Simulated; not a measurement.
An input meant for [CuCl2]- (CuCl₂⁻) (charge -1, singlet; scaled by 1.25).

```yaml
crystal:
  periodic: [false, false, false]
  atoms:
    - {symbol: Cu, position_ang: [0.000017, 0.000010, -0.000002]}
    - {symbol: Cl, position_ang: [-0.020112, -0.025478, 2.696550]}
    - {symbol: Cl, position_ang: [0.020094, 0.025468, -2.696561]}
basis:
  gaussian: {orbitals: cc-pVDZ, final_grid: {core_spheres: 1, valence_spheres: 1, degree: 3}}
total_charge: -1
hamiltonian: {xc: {name: r2SCAN}}
scf: {omitted_lower_state_checks: [starts]}
output: {forces: true}
```

```sh
$ dft run in.yaml --threads 4 --pin off --events-out ev --progress --plain --max-ram 3916MiB
```

Shortened log:

```
Functional definition: r2SCAN
  name "r2SCAN"
  cite "Furness, Kaplan, Ning, Perdew & Sun, J. Phys. Chem. Lett. 11, 8208 (2020) doi:10.1021/acs.jpclett.0c02405"
  cite "Furness, Kaplan, Ning, Perdew & Sun, J. Phys. Chem. Lett. 11, 9248 (2020) doi:10.1021/acs.jpclett.0c03077"
  parent r2scan
  parameter k0 = 0.174
  parameter k1 = 0.065
  parameter a1 = 4.9479
  exchange = r2scan_x(k0 = k0, k1 = k1, a1 = a1)
  correlation = r2scan_c
these checks for a lower state are left out or cut short: starts
1066 factors; their error is unknown
mean field evaluation 1: about -69655.2621 eV, gradient 1.7e2 eV
mean field evaluation 2: about -69418.5142 eV, gradient 4.3e2 eV
mean field evaluation 4: about -69668.7431 eV, gradient 9.0e1 eV
mean field evaluation 8: about -69689.8126 eV, gradient 2.0e-1 eV
mean field evaluation 16: about -69946.9504 eV, gradient 5.7e-2 eV
mean field evaluation 32: about -70015.2742 eV, gradient 3.5e-1 eV
mean field evaluation 64: about -70124.1380 eV, gradient 2.9e-1 eV
mean field -70124.13897599 eV, -2577.0145755191 hartree, gradient 2.0e-6 eV, S^2 0.000000; 0 other end points of the search recorded, 0 dependent functions left out
the calculation of the forces begins
reference -70124.13902103 eV, -2577.0145771743 hartree; 32, 32 occupied and 47, 47 virtual orbitals, 1066 factors
WARN: the results are in doubt because the forces break the atoms' symmetry
Total energy: -70124.13902103 eV, -2577.0145771743 hartree
Atom 0 at     0.000017     0.000010    -0.000002 Å, force    -0.504312     0.133830    -0.002495 eV/Å
Atom 1 at    -0.020112    -0.025478     2.696550 Å, force     0.398613     0.118664   -19.644063 eV/Å
Atom 2 at     0.020094     0.025468    -2.696561 Å, force     0.105699    -0.252494    19.646559 eV/Å
Dipole moment:    -0.065947     0.017655    -0.000325 e Å
In doubt: the forces break the atoms' symmetry
Checks for a lower state left out: starts
```

(1) What is wrong with this run?

Answers

(1) The integration grid is far too coarse. The run converged. The result belongs to that input, not to the species as meant. The highest occupied level of an anion often lies above zero with these methods, and sets without diffuse functions describe the outer electron poorly. The program marks the result for the charge -1 singlet as doubtful (asymmetric forces).

Time and hardware: the calculation behind this (3 atoms in its input) needed 5.5 s of wall time on 4 threads of Arm Neoverse V2. The host was shared with other jobs. The program was a development build.
